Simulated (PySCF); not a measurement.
# A series of derivatives of CC[SiH2]S[SiH2]N

Parent skeleton `[CH3:1][CH2:2][SiH2:3][S:4][SiH2:5][NH2:6]`; one hydrogen on atom 3 is replaced by X. Hydrogens on one atom are averaged.

[PySCF 2.14.0 with density-fitted response routines: GFN2-xTB geometry; σ from GIAO-PBE0/pcSseg-1; no relativistic terms; fast rotation and ring inversion assumed for equivalent nuclei; in vacuum; one computed conformer]

Chemical shifts δ = σref − σ; 13C (σref 186.93), 29Si (σref 349.16), 1H (σref 31.72) vs TMS; CS2 for 33S (σref 503.73); NH3 for 15N (σref 267.73), all at this level.

Parent (X = H): C1 10.3, C2 7.8, Si3 -25.4, S4 -299.0, Si5 -26.9, N6 18.3, H(C1) 1.20, H(C2) 1.11, H(Si3) 4.86 ppm. Effects are Δδ = δ(X) − δ(H), positive for deshielding.

Known members:
| X | C1 | C2 | Si3 | S4 | Si5 | N6 | H(C1) | H(C2) | H(Si3) |
| --- | --- | --- | --- | --- | --- | --- | --- | --- | --- |
| cPr | -0.7 | +1.8 | +24.4 | +28.8 | +2.1 | +1.2 | -0.20 | -0.29 | +0.50 |
| CH2CN | -1.4 | +5.3 | +21.2 | +22.6 | +5.1 | +4.2 | +0.38 | -0.07 | +0.24 |
| NH2 | -1.3 | +6.1 | +14.1 | +40.1 | +2.2 | -10.1 | -0.10 | -0.27 | +0.61 |
| SCH3 | -1.3 | +5.0 | +41.9 | +105.6 | -2.4 | +21.5 | -0.04 | -0.07 | +0.70 |
| vinyl | +0.4 | +5.6 | +17.0 | -3.8 | +4.3 | -10.5 | +0.05 | -0.15 | +0.17 |

Four more derivatives gave (Δδ, ppm):
| compound | C1 | C2 | Si3 | S4 | Si5 | N6 | H(C1) | H(C2) | H(Si3) |
| --- | --- | --- | --- | --- | --- | --- | --- | --- | --- |
| 1 | -0.2 | +5.2 | -1.4 | +60.4 | +0.8 | +1.1 | +0.05 | -0.01 | +0.42 |
| 2 | -0.7 | +8.5 | +38.9 | +67.6 | -0.4 | +1.2 | -0.16 | -0.10 | +0.99 |
| 3 | -1.9 | +5.4 | +21.9 | +22.9 | +5.5 | -9.9 | -0.15 | -0.28 | +0.17 |
| 4 | -0.5 | +5.4 | -10.8 | +74.8 | +1.6 | +1.4 | -0.04 | -0.10 | +0.05 |

Q: Their substituents are NHCH3, SH, ethynyl, propynyl. Which is which?

A: 1: X = ethynyl (C#C[Si@@H](CC)S[SiH2]N); 2: X = SH (CC[Si@H](S)S[SiH2]N); 3: X = NHCH3 (CC[Si@@H](NC)S[SiH2]N); 4: X = propynyl (CC#C[Si@@H](CC)S[SiH2]N).

Experimental scales use liquid or dissolved standards, which lie at an offset from isolated NH3 (liquid NH3: subtract about 20 ppm).

Time and hardware: 10 timed runs behind this (PBE0/pcSseg-1 NMR shielding; inputs of 17 to 24 atoms) needed 44 s to 2.1 min of wall time each (median 75 s), on one thread of Arm Neoverse N1 or Intel Xeon at 2.5 GHz. The hosts were shared with other jobs.
